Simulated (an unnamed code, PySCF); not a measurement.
C₃H₇ClOSi, SMILES O=CCC[SiH2]Cl.

The structure is a stationary point at PBE0-D3(BJ)/def2-SVP. The structure was generated by enumeration, and PubChem lists no compound with its InChIKey, so it may never have been made. Other conformers were not sampled.

Vertical ionisation energy (IE) and electron affinity (EA) in eV. Rows of orbital energies are one-electron estimates. Where ΔSCF, EOM or ADC give a negative EA the extra electron is unbound and the value depends on the basis.

```tsv
level	IE	EA
−ε(HOMO), −ε(LUMO), PBE0/def2-TZVP (PySCF)	8.17	1.32
−ε(HOMO), −ε(LUMO), PBE/def2-TZVP (PySCF)	6.64	2.53
ΔSCF, CAM-B3LYP/def2-SVPD (unnamed code), final states of multiplicity 2 and 2	10.49	-0.60
ΔSCF, PBE/def2-SVPD (unnamed code), final states of multiplicity 2 and 2	9.51	-0.51
```

Question: What vertical singlet–triplet gap does ΔSCF give with CAM-B3LYP/def2-SVPD (unnamed code) and with PBE/def2-SVPD (unnamed code)? (The exact figures need the calculation; the answer reports its results.)

Answer: 3.93 and 3.86 eV (triplet above singlet where positive).
